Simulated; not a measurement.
The numbers below are computed, except where a source is named.
All-electron atom: the holmium ion Ho+ in [Kr] 4d10 4f11 5s2 5p4 6s1 5f2 (not the ground configuration). Code: a radial shooting solver on a logarithmic mesh with Libxc functionals. Model: scalar-relativistic Kohn-Sham, OLYP, spin-unpolarised, spherical densities, point nucleus.

Local quantities along the radius. ELF = 1/(1 + alpha^2) is the electron localisation function; alpha = (tau - tau_W)/tau_unif compares the Pauli kinetic energy density with that of the uniform gas. tau is taken from the large components.

```
   r/bohr * ELF (the largest magnitude, 0.999, reaches the edge; | marks zero)
0.0008791 |                                                      *
  0.00104 |                                                      *
  0.00122 |                                                      *
 0.001432 |                                                      *
 0.001694 |                                                      *
 0.001988 |                                                      *
 0.002333 |                                                      *
  0.00276 |                                                      *
 0.003239 |                                                      *
 0.003801 |                                                      *
  0.00446 |                                                      *
 0.005276 |                                                      *
 0.006192 |                                                      *
 0.007266 |                                                      *
 0.008595 |                                                     *
  0.01009 |                                                     *
  0.01184 |                                                    *
    0.014 |                                                  *
  0.01643 |                                             *
  0.01928 |                                    *
  0.02281 |                          *
  0.02677 |                   *
  0.03141 |                 *
  0.03716 |                     *
  0.04361 |                             *
  0.05117 |                                    *
  0.06053 |                                        *
  0.07104 |                                       *
  0.08336 |                                *
  0.09861 |                      *
   0.1157 |                  *
   0.1358 |                      *
   0.1594 |                                *
   0.1885 |                                       *
   0.2212 |                                      *
   0.2596 |                           *
   0.3071 |             *
   0.3604 |               *
   0.4229 |                             *
   0.5003 |                                      *
   0.5871 |                                     *
    0.689 |                               *
    0.815 |                     *
   0.9564 |                 *
    1.122 |                   *
    1.328 |                        *
    1.558 |                       *
    1.828 |               *
    2.163 |     *
    2.538 |  *
    2.979 |  *
    3.523 |  *
    4.135 | *
    4.852 |*
    5.694 |*
    6.736 |*
    7.904 |*
    9.276 *
    10.97 *
    12.88 *
    15.11 *
    17.88 *
```

On this mesh the ELF has minima near r = 0.031, 0.12, 0.31, 0.96 bohr, which separate the shells, and maxima near 0.061 (0.74), 0.19 (0.73), 0.50 (0.70), 1.3 (0.45).

Timing: the run behind this took 0.17 s of wall time on one thread (processor not recorded).
